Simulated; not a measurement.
A set of 12 reactions (group exchange), with CCSD(T)/CBS values in kJ/mol:

```
                                                                        reaction      ΔE
                           `OP[SiH2][GaH2]` + SiH₄ → `OP[SiH3]` + `[SiH3][GaH2]`    42.6
           `C#[C][Al]([F])[Cl]` + `CO[SiH2]C` → `C[SiH2][Al]([F])[Cl]` + `C#COC`   231.2
               `F/C=C(\[SiH3])S` + `OBN[SiH3]` → `OB([SiH3])N[SiH3]` + `F/C=C\S`    17.8
                   `Cl[CH2][AlH][SeH]` + `N[SiH3]` → `N[SiH2][AlH][SeH]` + `CCl`     1.3
  `[AlH2][O]CCCl` + `[NH2][GeH2][OH]` → `[NH2][GeH]([OH])[CH2]Cl` + `C[O][AlH2]`   -19.4
                    `C[NH][AlH][O][SiH3]` + CH₄ → `[CH3][AlH][O][SiH3]` + CH₃NH₂   100.6
           `C[CH2][In]([OH])[SH]` + `O[SiH2]O` → `CC[SiH](O)O` + `[OH][InH][SH]`   -19.1
                             `[SiH3]NCBCl` + `C=CCCl` → `ClBCCl` + `C=CCN[SiH3]`    -5.7
                       `CBO[SiH2][SiH3]` + `N=CO` → `N=C(O)[SiH2][SiH3]` + `CBO`    81.2
        `C[Si]1([SeH])CO1` + `N=C=C[SiH3]` → `N=C=C([SiH3])[SeH]` + `C[SiH]1CO1`   116.7
                         `C=C([SeH])CO` + `OP[SiH3]` → `OP[SiH2][SeH]` + `C=CCO`  -103.5
`Cl[SiH2][SiH2][GeH3]` + `[SiH3][GeH3]` → `[GeH3][SiH2][SiH2][SiH2][GeH3]` + HCl    72.3
```

Isolated molecules relaxed with PBE0-D4/def2-TZVP; ΔE leaves out vibrations. CCSD(T)/CBS adds triple-zeta CCSD(T) − MP2 to the extrapolated MP2 energy (def2 sets, frozen cores). This one scheme is used for every species. Double bonds are as drawn, so ΔE can hold a change between cis and trans. Functionals use def2-TZVPP. B3LYP here is the variant with VWN-RPA as its local correlation; programs differ in this. def2 core potentials past Kr. For Ga, Ge, In, Se outer-core shells are correlated without core-valence functions, which leaves a few kJ/mol of doubt a bond. Scalar relativity is left out up to krypton. One conformer a species, not always the lowest. Close contacts that the SMILES don't draw, and that count in the energies: Ga···O 2.19 Å in `OP[SiH2][GaH2]`.

Question: Give the mean, mean absolute and largest difference (level minus CCSD(T)/CBS, kJ/mol) for: PBE0-D4, B3LYP-D4, ωB97X-V, ωB97M-V, B2PLYP, PBE, r2SCAN, PBE0, B3LYP, HF/def2-TZVPP, MP2/def2-TZVPP, CCSD/def2-TZVPP, HF/CBS(def2), CCSD/CBS(def2). (Best estimate.)

Answer: the program gave:
```csv
level,mean,mean absolute,largest
PBE0-D4,-7.6,8.0,-37.8
B3LYP-D4,-2.6,3.9,-17.9
ωB97X-V,-2.6,4.4,-18.8
ωB97M-V,-0.5,3.4,-11.5
B2PLYP,-0.1,3.0,11.8
PBE,-10.0,10.6,-51.2
r2SCAN,-3.0,4.3,-18.2
PBE0,-7.5,8.3,-38.9
B3LYP,-2.8,6.0,-20.1
HF/def2-TZVPP,3.3,10.1,33.7
MP2/def2-TZVPP,3.1,4.7,9.1
CCSD/def2-TZVPP,-0.1,1.9,4.4
HF/CBS(def2),3.7,10.9,35.6
CCSD/CBS(def2),0.5,1.9,4.8
```

The largest T1 diagnostic in the set is 0.016, for `[OH][InH][SH]` (customary mark 0.02).

CCSD(T)/CBS is a level of theory with its own doubt, and the functionals carry their triple-zeta basis error, so these figures describe this set and don't rank the functionals.

Wall-clock times of runs on species here (2 to 17 atoms): PBE0-D4/def2-TZVPP single point (47 runs), 0.2 to 16 s each on 2 to 4 threads, plus one NVIDIA H100 GPU for 2 of the runs; B97M-V/def2-TZVPP single point (34 runs), 0.7 to 14 s each on 2 to 4 threads, plus one NVIDIA H100 GPU for one of the runs; PBE0-D4/def2-TZVP relaxation (47 runs), 0.65 s to 3.9 min each on 2 to 4 threads, plus one NVIDIA H100 GPU for 4 of the runs; PBE0-D4/def2-TZVP vibrational analysis (32 runs), 1.5 s to 4.2 min each on 2 to 4 threads, plus one NVIDIA H100 GPU for one of the runs. They ran on various AMD EPYC, Arm Neoverse and Intel Xeon processors (where recorded). Some hosts and some GPUs were shared with other jobs. The program was a development build.
